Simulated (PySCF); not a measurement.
Geometry (Å), X unknown:
| atom | x | y | z |
| --- | --- | --- | --- |
| X1 | 0.03 | 0.53 | -0.99 |
| C2 | -0.04 | -0.70 | 0.96 |
| C3 | -0.11 | -2.11 | 1.04 |
| C4 | -0.18 | -3.32 | 1.15 |
| C5 | -1.14 | 0.22 | 0.89 |
| C6 | -0.63 | 1.56 | 0.95 |
| C7 | 0.77 | 1.49 | 0.96 |
| C8 | 1.15 | 0.10 | 0.91 |
| H9 | -0.24 | -4.39 | 1.22 |
| H10 | -2.19 | -0.07 | 0.89 |
| H11 | -1.24 | 2.47 | 0.96 |
| H12 | 1.46 | 2.33 | 0.98 |
| H13 | 2.16 | -0.29 | 0.93 |
| C14 | 1.35 | 0.53 | -2.29 |
| O15 | 2.17 | 0.52 | -3.09 |
| C16 | -1.27 | 0.55 | -2.31 |
| O17 | -2.08 | 0.54 | -3.11 |

Total charge 0, multiplicity 1, PBE0-D3(BJ)/def2-SVP geometry.

GIAO shieldings of the other atoms, PBE0, x2c-TZVPall-2c with free s on X and pcSseg-1 elsewhere, two-component X2C with screened spin–orbit coupling, gas phase (PySCF).

```json
{"atoms": "O15/O17", "spin-free (ppm)": "-76.7", "with spin–orbit (ppm)": "-74.0"}
{"atoms": "C2", "spin-free (ppm)": "88.7", "with spin–orbit (ppm)": "89.4"}
{"atoms": "C3", "spin-free (ppm)": "104.5", "with spin–orbit (ppm)": "104.6"}
{"atoms": "C4", "spin-free (ppm)": "96.5", "with spin–orbit (ppm)": "97.1"}
{"atoms": "C5/C8", "spin-free (ppm)": "91.1", "with spin–orbit (ppm)": "92.0"}
{"atoms": "C6/C7", "spin-free (ppm)": "91.3", "with spin–orbit (ppm)": "91.8"}
{"atoms": "C14/C16", "spin-free (ppm)": "-33.5", "with spin–orbit (ppm)": "-17.2"}
{"atoms": "H9", "spin-free (ppm)": "28.15", "with spin–orbit (ppm)": "28.15"}
{"atoms": "H10/H13", "spin-free (ppm)": "25.99", "with spin–orbit (ppm)": "25.79"}
{"atoms": "H11/H12", "spin-free (ppm)": "25.83", "with spin–orbit (ppm)": "25.75"}
```

The difference holds spin–orbit coupling.

What is X, and roughly what is its own shielding with spin–orbit coupling?

## Answers

X is rhodium (Rh); σ = 1272 ppm at X1. The compound is Rh(C5H4CCH)(CO)2 (C#C[c-]12->[Rh+]345(<-[C-]#[O+])(<-[C-]#[O+])<-[cH]([cH]->3[cH]->41)[cH]->52, C9H5O2Rh).

Cost: of two timed runs behind this (inputs of 17 atoms), the shorter took 3 min of wall time and the longer 11 min, on one thread of Intel Xeon Platinum 8488C. The hosts were shared with other jobs.
